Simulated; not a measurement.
Basis sets compared for Tc(SMe)(CO)5 (C6H3O5STc). Total charge 0; singlet. Geometry r2SCAN-D4/def2-SVP. The program on 6 threads of Intel Xeon on a shared host; times are rough, and most runs start from earlier orbitals.

```xyz
16

Tc    0.553   -0.098    0.704
S    -1.568    0.957   -0.187
C    -1.729    0.421   -1.922
H    -0.904    0.781   -2.556
H    -2.663    0.868   -2.295
H    -1.814   -0.673   -2.024
C     2.154   -0.898    1.448
O     3.108   -1.382    1.878
C    -0.511   -0.344    2.377
O    -1.150   -0.471    3.317
C     1.400    0.260   -1.057
O     1.861    0.488   -2.080
C     0.990    1.767    1.262
O     1.190    2.855    1.552
C    -0.210   -1.797    0.003
O    -0.707   -2.736   -0.422
```

In the def2 sets Tc takes a core potential; there is no spin–orbit coupling.

Binding counts from free atoms (Tc sextet, S triplet, C triplet, H doublet, O triplet) in the same basis, without a counterpoise term.

```json
{"level": "PBE-D4/def2-SVP", "functions": "218", "energy (Eh)": "-1084.4022", "HOMO (eV)": "-4.71", "LUMO (eV)": "-2.84", "binding per atom (eV)": "5.66", "wall time": "3.6 s"}
{"level": "PBE0-D4/def2-SVP", "functions": "218", "energy (Eh)": "-1084.3456", "HOMO (eV)": "-5.82", "LUMO (eV)": "-2.02", "binding per atom (eV)": "5.35", "wall time": "6.5 s"}
```

**Question.** Estimate the rows for PBE-D4/def2-TZVP, PBE0-D4/def2-TZVP (with forces).

**Answer.** 
| level | functions | energy (Eh) | HOMO (eV) | LUMO (eV) | binding per atom (eV) | wall time |
| --- | --- | --- | --- | --- | --- | --- |
| PBE-D4/def2-TZVP | 436 | -1085.2640 | -4.94 | -3.01 | 5.58 | 7 s |
| PBE0-D4/def2-TZVP (with forces) | 436 | -1085.2064 | -6.00 | -2.13 | 5.29 | 23 s |
